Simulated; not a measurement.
Correlation energies of `N=C=C[SiH2][SiH3]` by basis set

```xyz
12

N    -2.105    1.522   -1.908
C    -1.412    0.592   -1.546
C    -0.574   -0.316   -1.119
Si   -0.278   -0.564    0.694
Si    1.949   -0.085    1.237
H    -3.092    1.343   -2.067
H    -0.048   -0.907   -1.862
H    -1.197    0.335    1.442
H    -0.577   -1.973    1.080
H     2.251    1.346    0.965
H     2.861   -0.924    0.411
H     2.221   -0.369    2.673
```

Total charge 0; spin multiplicity 1. Geometry: relaxed with PBE0-D4/def2-TZVP. It is one conformer, not always the lowest. Frozen core, restricted reference. CBS rows extrapolate triple and quadruple zeta; past MP2 they add the triple-zeta difference.

```tsv
basis	HF (Eh)	MP2 corr.
def2-SVP	-711.79292	-0.61709
def2-TZVPP	-712.15333	-0.75853
def2-QZVPP	-712.17692	-0.81038
```

**Question.** Estimate the CCSD correlation energy and the (T) correction in each basis where they were run (hartree).

**Answer.** 
```csv
basis,CCSD corr.,(T)
def2-SVP,-0.67705,-0.02514
def2-TZVPP,-0.81161,-0.03747
CBS(def2),-0.90186,as TZ
```

Wall-clock times of runs on this molecule (12 atoms): PBE0-D4/def2-SVP single point, 0.6 s; PBE0-D4/def2-QZVPP single point, 5.5 s; MP2/def2-QZVPP single point, 15 s; PBE0-D4/def2-TZVP vibrational analysis, 99 s. They ran on 4 threads of Intel Xeon 6975P-C. The hosts were shared, so the times are rough. The program was a development build.
